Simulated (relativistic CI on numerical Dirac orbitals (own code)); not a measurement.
## Line list: Electric-dipole lines, Cm²⁷⁺

Calculated at this level of theory: Dirac-Coulomb-Breit CI, KLI orbitals optimised for each configuration, QED by a radiative potential, unscaled Slater integrals (own radial code, finite nucleus).

CI space (outside the closed core [Kr] 4d10 4f14): 5s²5p⁶5d, 5s²5p⁶5f, 5s²5p⁵5d², 5s²5p⁶6s, 5s²5p⁶5g, 5s5p⁶5d², 5s²5p⁵5d5f, 5s²5p⁶6p, 5s²5p⁵5d5g, 5s5p⁶5d5f, 5s²5p⁶6d, 5s²5p⁵5d6s, 5p⁶5d³, 5p⁵5d⁴, 5p⁵5d³5f. Double excitations out of closed p, d and f shells are left out; levels of such configurations are missing from the list, as are those of other unlisted configurations, and high levels can miss mixing partners. These lack a partner that the ground configuration has and come out too high: 5s²5p⁵5d5g, 5s²5p⁵5d6s.

```tsv
λ vac (Å)	Lower	Upper	A (s⁻¹)	gf	Branching (%)
57.049	5s²5p⁶5d ²D3/2 [1]	5s²5p⁵5d² ²D°3/2 [43]	3.41e+12	6.66e+00	99.8
57.473	5s²5p⁶5d ²D5/2 [2]	5s²5p⁵5d² ²F°7/2 [47]	1.40e+12	5.55e+00	100.0
57.782	5s²5p⁶5d ²D5/2 [2]	5s²5p⁵5d² ²P°3/2 [46]	2.41e+12	4.82e+00	99.7
58.102	5s²5p⁶5d ²D3/2 [1]	5s²5p⁵5d² ²P°1/2 [37]	2.65e+12	2.68e+00	99.9
58.221	5s²5p⁶5d ²D5/2 [2]	5s²5p⁵5d² ²D°5/2 [45]	2.90e+12	8.85e+00	100.0
58.278	5s²5p⁶5d ²D5/2 [2]	5s²5p⁵5d² ⁴D°7/2 [44]	1.40e+12	5.70e+00	100.0
61.419	5s²5p⁶5d ²D3/2 [1]	5s²5p⁵5d² ⁴G°5/2 [35]	1.08e+12	3.67e+00	99.9
74.616	5s²5p⁶5d ²D3/2 [1]	5s²5p⁶5f ²F°5/2 [32]	1.40e+12	7.00e+00	88.0
75.303	5s²5p⁵5d² ⁴F°5/2 [5]	5s²5p⁵5d5f ⁴G7/2 [73]	1.02e+12	6.92e+00	78.7
75.314	5s²5p⁵5d² ²G°7/2 [6]	5s²5p⁵5d5f ²G9/2 [77]	8.60e+11	7.31e+00	76.5
76.458	5s²5p⁵5d² ²H°11/2 [13]	5s²5p⁵5d5f ⁴H13/2 [109]	1.01e+12	1.24e+01	84.3
76.543	5s²5p⁵5d² ⁴G°9/2 [9]	5s²5p⁵5d5f ²H11/2 [97]	6.63e+11	6.99e+00	87.7
76.875	5s²5p⁵5d² ²G°9/2 [19]	5s²5p⁵5d5f ⁴G11/2 [120]	9.42e+11	1.00e+01	67.7
77.129	5s²5p⁵5d² ⁴D°3/2 [3]	5s²5p⁵5d5f ⁴F5/2 [62]	6.92e+11	3.70e+00	83.8
78.233	5s²5p⁵5d² ²G°9/2 [25]	5s²5p⁵5d5f ²H11/2 [135]	1.08e+12	1.19e+01	58.7
78.637	5s²5p⁵5d² ⁴G°11/2 [21]	5s²5p⁵5d5f ²I13/2 [126]	1.27e+12	1.65e+01	72.4
81.521	5s²5p⁶5d ²D5/2 [2]	5s²5p⁶5f ²F°7/2 [33]	9.69e+11	7.72e+00	100.0
84.933	5s²5p⁶5d ²D5/2 [2]	5s²5p⁵5d² ²D°5/2 [31]	9.45e+11	6.13e+00	73.5
85.457	5s²5p⁶5d ²D5/2 [2]	5s²5p⁵5d² ²P°3/2 [30]	8.22e+11	3.60e+00	99.9
87.188	5s²5p⁶5d ²D3/2 [1]	5s²5p⁵5d² ²D°3/2 [22]	7.21e+11	3.29e+00	99.7
```

Terms are leading LS components. Brackets give the number of a level in order of energy, since labels repeat. The list gives strong lines, with weight on those to low levels, without lines whose two gauges differ by over a factor of 2.5, among the lowest 200 of 1745 levels, so that lines to higher ones, which can be the strongest, are missing. Levels whose partners in the same complex of configurations lie outside the list can be far off, and so can their lines. Rates are taken at the computed energies, electric ones in the length gauge.

At this charge energies of transitions that change n are usually good to better than 1 %, and those within a shell (Δn = 0) to a few per cent.

LS names give the leading component of a level, which can be under half, so a name can repeat, a term be missing and a line seem to break the LS rules.

Timing: the run behind this needed 1.4 s (wall time) on one thread of Intel Xeon 6975P-C (Granite Rapids). The host was shared, so the time is rough.
